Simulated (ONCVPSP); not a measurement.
**Building the ONCV potential for Ra (PBE, scalar-relativistic).**

The input file (ONCVPSP 4.0.1):

```
# ATOM AND REFERENCE CONFIGURATION
# atsym  z   nc   nv     iexc    psfile
  Ra 88.00   13    4        4      upf
#
#   n    l    f
    1    0    2.00
    2    0    2.00
    2    1    6.00
    3    0    2.00
    3    1    6.00
    3    2   10.00
    4    0    2.00
    4    1    6.00
    4    2   10.00
    4    3   14.00
    5    0    2.00
    5    1    6.00
    5    2   10.00
    6    0    2.00
    6    1    6.00
    6    2    1.00
    7    0    1.00
#
# PSEUDOPOTENTIAL AND OPTIMIZATION
# lmax
    2
#
#   l,   rc,      ep,       ncon, nbas, qcut
    0    2.35    0.00    3    6    5.00
    1    3.40    0.00    5    9    3.20
    2    3.75    0.00    4    7    2.90
#
# LOCAL POTENTIAL
# lloc, lpopt,  rc(5),   dvloc0
    4    4    2.25    1.00
#
# VANDERBILT-KLEINMAN-BYLANDER PROJECTORs
# l, nproj, debl
    0    2    3.70
    1    2    3.60
    2    1    1.80
#
# MODEL CORE CHARGE
# icmod, fcfact, rcfact
    2    0.25    0.90
#
# LOG DERIVATIVE ANALYSIS
# epsh1, epsh2, depsh
   -3.00    5.00    0.02
#
# OUTPUT GRID
# rlmax, drl
    6.00    0.01
#
# TEST CONFIGURATIONS
# ncnf
    4
# nvcnf
#   n    l    f
    4
    6    0    2.00
    6    1    6.00
    6    2    0.00
    7    0    2.00
#
    4
    6    0    2.00
    6    1    6.00
    6    2    0.00
    7    0    1.00
#
    4
    6    0    2.00
    6    1    6.00
    6    2    0.00
    7    0    0.00
#
    4
    6    0    1.00
    6    1    6.00
    6    2    0.00
    7    0    2.00
#
```

Command:

```bash
oncvpsp.x < Ra.dat > Ra.out
```

The program printed (shortened: citation, most of the input echo, consistency checks and plot data are left out):

```
ONCVPSP  (Optimized Norm-Conservinng Vanderbilt PSeudopotential)
scalar-relativistic version 4.0.1

#   n    l    f        energy (Ha)
    1    0    2.00    -3.8308858E+03
    2    0    2.00    -7.0400613E+02
    2    1    6.00    -5.9286918E+02
    3    0    2.00    -1.7461910E+02
    3    1    6.00    -1.4341342E+02
    3    2   10.00    -1.1455773E+02
    4    0    2.00    -4.2829884E+01
    4    1    6.00    -3.2624749E+01
    4    2   10.00    -2.1750593E+01
    4    3   14.00    -9.9980036E+00
    5    0    2.00    -8.8936753E+00
    5    1    6.00    -5.8495316E+00
    5    2   10.00    -2.5263317E+00
    6    0    2.00    -1.2676783E+00
    6    1    6.00    -5.9442795E-01
    6    2    1.00    -4.1383074E-02
    7    0    1.00    -1.1463058E-01

Reference configufation results
  iterations    21
  all-electron total energy (Ha)   -2.49742375D+04

Begin loop to  construct optimized pseudo wave functions
and semi-local pseudopoentials for all angular momenta

Calculating optimized projector #   1

 for l=   0

    Fraction of norm inside rc  0.889314
    Optimizing pswf for qcut=   5.01 a_B^-1,  ecut=  12.53 Ha
    Residual kinetic energy error=  5.18D-06 Ha

    Energy error per electron        Cutoff
         Ha          eV             Ha
         0.01000     0.27211        6.76
         0.00100     0.02721        8.81
         0.00010     0.00272       10.53
         0.00001     0.00027       12.07

Calculating optimized projector #   2

 for l=   0

    Fraction of norm inside rc  0.045625
    Optimizing pswf for qcut=   5.01 a_B^-1,  ecut=  12.53 Ha
    Residual kinetic energy error=  1.71D-06 Ha

    Energy error per electron        Cutoff
         Ha          eV             Ha
         0.01000     0.27211        4.97
         0.00100     0.02721        7.90
         0.00010     0.00272        9.89
         0.00001     0.00027       11.39

   Wellstate for l =  1  n = 10
     eigenvalue =   3.0056
     asymptotic potential =   3.5056
     half-point radius =  5.6822

Calculating optimized projector #   1

 for l=   1

    Fraction of norm inside rc  0.946708
    Optimizing pswf for qcut=   3.20 a_B^-1,  ecut=   5.11 Ha
    Residual kinetic energy error=  9.02D-06 Ha

    Energy error per electron        Cutoff
         Ha          eV             Ha
         0.01000     0.27211        2.63
         0.00100     0.02721        3.50
         0.00010     0.00272        4.24
         0.00001     0.00027        5.86

Calculating optimized projector #   2

 for l=   1

    Fraction of norm inside rc  0.174641
    Optimizing pswf for qcut=   3.20 a_B^-1,  ecut=   5.11 Ha
    Residual kinetic energy error=  7.28D-03 Ha

    Energy error per electron        Cutoff
         Ha          eV             Ha
         0.01000     0.27211        5.29
         0.00100     0.02721       10.73
         0.00010     0.00272       26.77
         0.00001     0.00027       30.00

Calculating optimized projector #   1

 for l=   2

    Fraction of norm inside rc  0.437012
    Optimizing pswf for qcut=   2.90 a_B^-1,  ecut=   4.20 Ha
    Residual kinetic energy error=  3.15D-05 Ha

    Energy error per electron        Cutoff
         Ha          eV             Ha
         0.01000     0.27211        2.04
         0.00100     0.02721        3.01
         0.00010     0.00272        3.84
         0.00001     0.00027        6.23

Construct Vanderbilt / Kleinmman-Bylander projectors

B matrix Hermiticity error, ll=   0
   1   2    8.0750E-05

  Orthonormal projector coefficients  4.2608E+00 -3.0637E-01

B matrix Hermiticity error, ll=   1
   1   2   -2.4708E-04

  Orthonormal projector coefficients  1.3235E+00  2.8469E-01

Model core correction analysis
  based on d2Exc/dn_idn_j

d2excae - all-electron derivatives

   -2.326020D-02   -1.827813D-02   -3.229798D-03   -1.434166D-03
   -1.827804D-02   -2.018500D-02   -7.263013D-03   -3.334483D-03
   -3.229516D-03   -7.262571D-03   -1.726805D-02   -1.948815D-02
   -1.433525D-03   -3.332372D-03   -1.948631D-02   -2.527083D-02

d2excps - pseudofunction derivatives with no core correction

   -3.380114D-02   -2.422377D-02   -3.965356D-03   -2.307375D-03
   -2.422514D-02   -2.205175D-02   -7.467712D-03   -3.946588D-03
   -3.965205D-03   -7.467237D-03   -1.735220D-02   -1.958268D-02
   -2.306957D-03   -3.944482D-03   -1.958085D-02   -2.539545D-02

rms 2nd derivative error    3.435078E-03

amplitude prefactor, scale prefactor
    9.0635    1.1808

d2excps - pseudofunction derivatives with core correction

   -2.307927D-02   -1.838891D-02   -3.721041D-03   -1.408605D-03
   -1.838899D-02   -1.901267D-02   -7.404118D-03   -3.447890D-03
   -3.720789D-03   -7.403642D-03   -1.737618D-02   -1.955234D-02
   -1.407955D-03   -3.445758D-03   -1.955052D-02   -2.531086D-02

rms 2nd derivative error    3.537934E-04

Pseudoatom total energy  -24.504408

Diagnostic tests using Vanderbilt-Kleinman-Bylander pseudopotentials
  1 or more projectors used as specified by nproj input data

   l    rcore       rmatch      e in        delta e   norm test  slope test

   0   2.3513737   2.4227665  -1.2676783   0.0000048   1.0001234   1.0001281
   0   2.3513737   2.4227665  -0.1146306   0.0000013   1.0000285   1.0000245

   1   3.4071908   3.5106405  -0.5944279   0.0000001   1.0000192   1.0000185
   1   3.4071908   3.5106405   3.0055721   0.0000446   1.0002799   1.0002799

   2   3.7719170   3.8864406  -0.0413831   0.0000001   1.0000007   1.0000000

 Testing for bound ghosts
   n   l    E NL Schr. Eq   E Basis Diag.   E Cutoff

   1   0       -1.267673       -1.267678     23.16
   2   0       -0.114629       -0.075872     23.16

   2   1       -0.594428       -0.594428     34.22

   3   2       -0.041383       -0.039337     12.88

 Testing for highly-localized positive-energy ghosts
       l    <radius>/rc     E Basis Diag.   E Cutoff

Test configuration 0

   n   l     f        eae           eps        diff
   1   0  2.0000-3830.88577540
   2   0  2.0000 -704.00612629
   2   1  6.0000 -592.86918284
   3   0  2.0000 -174.61909887
   3   1  6.0000 -143.41342043
   3   2 10.0000 -114.55773385
   4   0  2.0000  -42.82988355
   4   1  6.0000  -32.62474944
   4   2 10.0000  -21.75059296
   4   3 14.0000   -9.99800360
   5   0  2.0000   -8.89367533
   5   1  6.0000   -5.84953156
   5   2 10.0000   -2.52633166
   6   0  2.0000   -1.26767826   -1.26767342    4.83D-06
   6   1  6.0000   -0.59442795   -0.59442789    5.67D-08
   6   2  1.0000   -0.04138307   -0.04138297    1.00D-07
   7   0  1.0000   -0.11463058   -0.11462931    1.27D-06

    Total energies and differences
      AE_ref= -2.49742375D+04  AE_tst= -2.49742375D+04  dif=  0.00D+00
      PS_ref= -2.45044083D+01  PS_tst= -2.45044083D+01  dif=  2.34D-13
      PSP excitation error= -2.34D-13

Test configuration 1

   n   l     f        eae           eps        diff
   1   0  2.0000-3830.90094581
   2   0  2.0000 -704.02254607
   2   1  6.0000 -592.88558064
   3   0  2.0000 -174.63541542
   3   1  6.0000 -143.42973143
   3   2 10.0000 -114.57413411
   4   0  2.0000  -42.84610549
   4   1  6.0000  -32.64098220
   4   2 10.0000  -21.76685889
   4   3 14.0000  -10.01426514
   5   0  2.0000   -8.90999178
   5   1  6.0000   -5.86590726
   5   2 10.0000   -2.54312686
   6   0  2.0000   -1.28497173   -1.28385536    1.12D-03
   6   1  6.0000   -0.60928112   -0.60885555    4.26D-04
   7   0  2.0000   -0.12059893   -0.12057681    2.21D-05

    Total energies and differences
      AE_ref= -2.49742375D+04  AE_tst= -2.49743103D+04  dif= -7.28D-02
      PS_ref= -2.45044083D+01  PS_tst= -2.45772112D+01  dif= -7.28D-02
      PSP excitation error=  1.37D-05

Test configuration 2

   n   l     f        eae           eps        diff
   1   0  2.0000-3831.11208771
   2   0  2.0000 -704.23353264
   2   1  6.0000 -593.09655715
   3   0  2.0000 -174.84636500
   3   1  6.0000 -143.64067711
   3   2 10.0000 -114.78508317
   4   0  2.0000  -43.05696922
   4   1  6.0000  -32.85182607
   4   2 10.0000  -21.97768594
   4   3 14.0000  -10.22508493
   5   0  2.0000   -9.12050053
   5   1  6.0000   -6.07626928
   5   2 10.0000   -2.75315950
   6   0  2.0000   -1.49371631   -1.49246909    1.25D-03
   6   1  6.0000   -0.81570177   -0.81512660    5.75D-04
   7   0  1.0000   -0.28321674   -0.28312351    9.32D-05

    Total energies and differences
      AE_ref= -2.49742375D+04  AE_tst= -2.49741101D+04  dif=  1.27D-01
      PS_ref= -2.45044083D+01  PS_tst= -2.43770990D+01  dif=  1.27D-01
      PSP excitation error=  3.01D-05

Test configuration 3

psatom: WARNING lschvkbb convergence error n,l,iter=   3   2   4
ea(ii),et,emin,emax -4.506535E-02 -4.957189E-02 -4.957189E-02 -4.957189E-02
run_config: WARNING for fully non-local PS atom, stg. 1
 WARNING no output for configuration 4

Test configuration 4

   n   l     f        eae           eps        diff
   1   0  2.0000-3831.34560918
   2   0  2.0000 -704.46381046
   2   1  6.0000 -593.32678248
   3   0  2.0000 -175.07599288
   3   1  6.0000 -143.87026621
   3   2 10.0000 -115.01464411
   4   0  2.0000  -43.28545777
   4   1  6.0000  -33.08004329
   4   2 10.0000  -22.20563766
   4   3 14.0000  -10.45290350
   5   0  2.0000   -9.34363369
   5   1  6.0000   -6.29729358
   5   2 10.0000   -2.96724007
   6   0  1.0000   -1.66052864   -1.65993584    5.93D-04
   6   1  6.0000   -0.95204031   -0.95396485   -1.92D-03
   7   0  2.0000   -0.33432124   -0.33422833    9.29D-05

    Total energies and differences
      AE_ref= -2.49742375D+04  AE_tst= -2.49728420D+04  dif=  1.40D+00
      PS_ref= -2.45044083D+01  PS_tst= -2.31092190D+01  dif=  1.40D+00
      PSP excitation error=  2.75D-04
```

The run took about 4.2 s on one core of a shared server CPU.
